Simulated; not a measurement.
All-electron atom: Pb III in [Kr] 4d10 4f14 5s2 5p5 5d10 6s2 6p1 (not the ground configuration). Calculated with a radial shooting solver on a logarithmic mesh with Libxc functionals: scalar-relativistic Kohn-Sham, LDA (Slater exchange, Perdew-Wang correlation), spin-polarised, spherical densities, finite nucleus; open shells are filled with parallel spins first (spin-orbit coupling, left out, can overturn this in heavy ions); Fermi nuclear charge, rms radius 5.5012 fm.

Radial electron density D(r) = 4 pi r^2 rho(r):

r (bohr),D(r) (e/bohr),spin D(r)
0.003221,55.79,0.000329
0.00375,65.20,0.000592
0.004365,75.12,0.00102
0.005082,85.14,0.00173
0.005916,94.71,0.00284
0.006887,103.1,0.00459
0.008018,109.7,0.00728
0.009334,113.6,0.0113
0.01078,114.7,0.0169
0.01255,112.9,0.0251
0.01461,109.0,0.0364
0.01701,104.5,0.0510
0.0198,101.6,0.0686
0.02305,102.9,0.0879
0.02683,109.7,0.106
0.03124,122.0,0.118
0.03637,137.1,0.117
0.04234,150.0,0.101
0.04929,155.5,0.0672
0.05738,150.8,0.0274
0.0668,138.4,0.00157
0.07714,126.4,0.0125
0.08981,121.7,0.0729
0.1046,128.6,0.163
0.1217,140.8,0.228
0.1417,145.4,0.204
0.165,133.1,0.0937
0.192,108.5,-0.00709
0.2236,87.42,0.0358
0.2603,82.67,0.245
0.303,91.24,0.451
0.3527,97.53,0.430
0.4106,89.42,0.176
0.478,68.92,-0.0116
0.5521,48.31,0.174
0.6427,33.81,0.759
0.7482,27.27,1.37
0.871,24.14,1.60
1.014,20.55,1.34
1.18,15.85,0.865
1.374,11.16,0.500
1.6,7.419,0.385
1.863,4.797,0.442
2.168,3.018,0.514
2.524,1.797,0.498
2.939,0.9722,0.388
3.394,0.4795,0.249
3.951,0.1923,0.123
4.599,0.06265,0.0468
5.354,0.01596,0.0133
6.233,0.003048,0.00275
7.257,0.0004151,0.000393

D(r) has 4 maxima, at r = 0.0106, 0.0497, 0.137, 0.353 bohr, and minima at 0.0206, 0.0884, 0.250 bohr, inside which lie 1.87, 10.99, 30.01 electrons.

The run behind this took 0.32 s (wall time) on one thread (processor not recorded).
